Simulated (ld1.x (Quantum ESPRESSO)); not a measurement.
# BLYP ultrasoft dataset for Rn (Z = 86), scalar-relativistic all-electron reference.

ld1.x (Quantum ESPRESSO) 7.5 was run on this input:

```
&input
   title='Rn', zed=86., rel=1, dft='BLYP', iswitch=3,
   config='[Xe] 4f14 5d10 6s2 6p5.5',
   nld=3, rlderiv=1.90, eminld=-12.0, emaxld=5.0, deld=0.04
 /
 &inputp
   pseudotype=3, tm=.true., lloc=-2, rcloc=1.60,
   nlcc=.true.,
   which_augfun='PSQ', rmatch_augfun_nc=.true.,
   file_pseudopw='Rn.UPF', file_wfcaegen='ae.wfc', file_wfcncgen='nc.wfc', file_beta='beta', file_chi='chi', file_wfcusgen='us.wfc'
 /
6
6S  1  0   2.00   0.00  1.10  1.55  0.0
6S  1  0   0.00  -0.50  1.10  1.55  0.0
5P  2  1   6.00   0.00  1.50  1.60  0.0
6P  3  1   5.50   0.00  1.50  1.60  0.0
5D  3  2  10.00   0.00  1.30  1.75  0.0
5D  3  2   0.00  -1.55  1.30  1.75  0.0
 &test
   configts(1)='5p6 5d10 6s2 6p5.5'
 /
```

Command:

```bash
ld1.x < Rn.in > Rn.out
```

Resulting log (shortened: banner, matrices, multipoles, cross overlaps and the repeated all-electron block are left out):

```
[... start of the log left out ...]
      Wfc-us  5D rcutus= 1.769  Estimated cut-off energy=    65.66 Ry

     Q pseudized with Bessel functions
     Expected ecutrho=     239.3346 due to l1=  2   l2=  2

       Warning: n=1, l=0 expected 0 nodes, found 1
       Setting wfc to zero for this iteration
       (This warning will only be printed once per wavefunction)

       Zero norm: self consistency problem; state:  3 (l=  0, j=0.0)

     ------------------- End of pseudopotential generation -------------------

     Computing logarithmic derivative in   1.89539

       Warning: n=3, l=2 expected 0 nodes, found 1
       Setting wfc to zero for this iteration
       (This warning will only be printed once per wavefunction)

       Zero norm: self consistency problem; state:  2 (l=  2, j=0.0)
       Zero norm: self consistency problem; state:  3 (l=  0, j=0.0)

       Warning: n=2, l=1 expected 0 nodes, found 1
       Setting wfc to zero for this iteration
       (This warning will only be printed once per wavefunction)

       Zero norm: self consistency problem; state:  1 (l=  1, j=0.0)
       Zero norm: self consistency problem; state:  2 (l=  2, j=0.0)
       Zero norm: self consistency problem; state:  3 (l=  0, j=0.0)

 %%%%%%%%%%%%%%%%%%%%%%%%%%%%%%%%%%%%%%%%%%%%%%%%%%%%%%%%%%%%%%%%%%%%%%%%%%%%%%
     Error in routine chargeps (1):
     negative rho
 %%%%%%%%%%%%%%%%%%%%%%%%%%%%%%%%%%%%%%%%%%%%%%%%%%%%%%%%%%%%%%%%%%%%%%%%%%%%%%

     stopping ...
```

The run stopped because the pseudo-density turned negative during the self-consistent test, most likely because a state had been found with a wrong node count and its wave set to zero before.

The run took about 0.49 s on one core of a shared server CPU.
